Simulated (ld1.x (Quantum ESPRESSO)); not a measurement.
## Pseudopotential generation for tungsten: PAW, PBEsol, scalar-relativistic.

tungsten, PAW, made with ld1.x (Quantum ESPRESSO) 7.5 (PBEsol, scalar-relativistic). Core [Kr] 4d10, reference 4f14 5s2 5p6 5d4.5 6s1.5 6p0. Waves: 5s (bound): rcut 1.35, rcutus 1.50 bohr; 6s (bound): rcut 1.35, rcutus 1.50 bohr; 5p (bound): rcut 1.95, rcutus 2.40 bohr; 6p (bound, empty): rcut 1.95, rcutus 2.40 bohr; 5d (bound): rcut 1.25, rcutus 1.75 bohr; 5d channel at 4.95 Ry: rcut 1.25, rcutus 1.75 bohr; 4f (bound): rcut 0.65, rcutus 0.70 bohr; 4f channel at -1.6 Ry: rcut 0.65, rcutus 0.70 bohr. Local part: all-electron potential smoothed inside 1.60 bohr (lloc = -1). Core correction: a·sin(br)/r model core, default radius (core density twice the valence density). Augmentation charge: BESSEL, radius 0.65 bohr.

All-electron outer shells of the reference configuration (PBEsol, scalar-relativistic, ld1.x):

```json
{"shell": "4p", "level (eV)": "-422.25", "outermost node (bohr)": "0.24", "outermost maximum (bohr)": "0.44"}
{"shell": "4d", "level (eV)": "-237.23", "outermost node (bohr)": "0.22", "outermost maximum (bohr)": "0.45"}
{"shell": "5s", "level (eV)": "-78.09", "outermost node (bohr)": "0.53", "outermost maximum (bohr)": "0.96"}
{"shell": "5p", "level (eV)": "-42.28", "outermost node (bohr)": "0.57", "outermost maximum (bohr)": "1.09"}
{"shell": "4f", "level (eV)": "-32.20", "outermost node (bohr)": "–", "outermost maximum (bohr)": "0.43"}
{"shell": "6s", "level (eV)": "-5.45", "outermost node (bohr)": "1.28", "outermost maximum (bohr)": "2.67"}
{"shell": "5d", "level (eV)": "-3.89", "outermost node (bohr)": "0.63", "outermost maximum (bohr)": "1.50"}
{"shell": "6p", "level (eV)": "-1.21", "outermost node (bohr)": "1.54", "outermost maximum (bohr)": "3.79"}
```

Q: Is the overlap operator S = 1 + Σ q|β⟩⟨β| positive definite (Bessel basis up to 400 Ry)?

A: No: its lowest eigenvalue is -0.434, in the p channel, so the generalised eigenproblem breaks down once the basis is large enough.

Test run stopped at test 1 of 7 (negative rho).

The ghost test of this file was not conclusive. Its overlap operator is not positive definite in a basis up to 400 Ry (lowest eigenvalue p -0.43), so the file is unfit for use: the generalised eigenproblem breaks down once the basis is large enough, and its test numbers describe a broken file.

The run behind this took 2 s (wall time) on one thread (processor not recorded).
